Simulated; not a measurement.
The gradient vanishes at this geometry of BOCl (point group C∞v).

```xyz
3

B      0.1538     0.0000    -0.0306
O      1.3477     0.0000    -0.2701
Cl    -1.5016     0.0000     0.3007
```
Charge 0, spin multiplicity 1.

Is this stationary point a minimum or a saddle point for PBE/def2-TZVP, restricted? Give the evidence from the Hessian.

Minimum. Harmonic wavenumbers (cm⁻¹): 402, 402, 678, 1955.
